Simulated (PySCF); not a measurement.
Isomers of C4H6F3O2P, mass 174.006 u with the commonest isotopes. The calculation used PBE0/pcSseg-1 in PySCF (dipole) on a GFN2-xTB geometry, gas phase. One conformer each, none proved a minimum here; rigid rotors.

Problem. Order these by out-of-plane moment Σ m c² = (Ia + Ib − Ic)/2, smallest first.
A. `[CH2:1]=[C:2]([CH3:3])[P@@:4](=[O:5])([OH:6])[C:7]([F:8])([F:9])[F:10]` with C1–C2–P4–O5 -146°, C2–P4–O6–H -138°
B. `[CH3:1][C:2](=[O:3])[P@:4]([CH3:5])(=[O:6])[C:7]([F:8])([F:9])[F:10]` with C1–C2–P4–C5 166°
C. `[CH2:1]=[CH:2][CH2:3][P@@:4](=[O:5])([OH:6])[C:7]([F:8])([F:9])[F:10]` with C1–C2–C3–P4 112°, C2–C3–P4–O5 63°, C3–P4–O6–H -148°

Solution. C (106.03 u·Å²), A (149.22 u·Å²), B (152.58 u·Å²).

Problem. Order these by dipole moment, smallest first.
A. `[CH2:1]=[CH:2][CH2:3][P@@:4](=[O:5])([OH:6])[C:7]([F:8])([F:9])[F:10]` with C1–C2–C3–P4 112°, C2–C3–P4–O5 63°, C3–P4–O6–H -148°
B. `[CH2:1]=[C:2]([CH3:3])[P@@:4](=[O:5])([OH:6])[C:7]([F:8])([F:9])[F:10]` with C1–C2–P4–O5 -146°, C2–P4–O6–H -138°
C. `[CH3:1][C:2](=[O:3])[P@:4]([CH3:5])(=[O:6])[C:7]([F:8])([F:9])[F:10]` with C1–C2–P4–C5 166°

Solution. C (1.56 D), A (2.71 D), B (3.17 D).

Problem. Order these by rotational constant B, smallest first.
A. `[CH2:1]=[C:2]([CH3:3])[P@@:4](=[O:5])([OH:6])[C:7]([F:8])([F:9])[F:10]` with C1–C2–P4–O5 -146°, C2–P4–O6–H -138°
B. `[CH2:1]=[CH:2][CH2:3][P@@:4](=[O:5])([OH:6])[C:7]([F:8])([F:9])[F:10]` with C1–C2–C3–P4 112°, C2–C3–P4–O5 63°, C3–P4–O6–H -148°
C. `[CH3:1][C:2](=[O:3])[P@:4]([CH3:5])(=[O:6])[C:7]([F:8])([F:9])[F:10]` with C1–C2–P4–C5 166°

Solution. C (963.3 MHz), A (987.0 MHz), B (1132 MHz).

```json
{"SMILES": "C=C(C)[P@@](=O)(O)C(F)(F)F", "point group": "C1", "Ia (u·Å²)": "334.29", "Ib (u·Å²)": "512.04", "Ic (u·Å²)": "547.90", "κ": "-0.78", "μa (D)": "2.48", "μb (D)": "0.28", "μc (D)": "1.95"}
{"SMILES": "CC(=O)[P@](C)(=O)C(F)(F)F", "point group": "C1", "Ia (u·Å²)": "341.75", "Ib (u·Å²)": "524.61", "Ic (u·Å²)": "561.20", "κ": "-0.78", "μa (D)": "1.13", "μb (D)": "0.08", "μc (D)": "1.07"}
{"SMILES": "C=CC[P@@](=O)(O)C(F)(F)F", "point group": "C1", "Ia (u·Å²)": "362.59", "Ib (u·Å²)": "446.42", "Ic (u·Å²)": "596.96", "κ": "0.04", "μa (D)": "1.22", "μb (D)": "1.00", "μc (D)": "2.20"}
```

Time and hardware: 3 timed runs behind this (PBE0/pcSseg-1 NMR shielding; inputs of 16 atoms) took 38 to 48 s of wall time each, on one thread of Arm Neoverse V1 or Arm Neoverse V2. The hosts were shared with other jobs, which can slow a run.
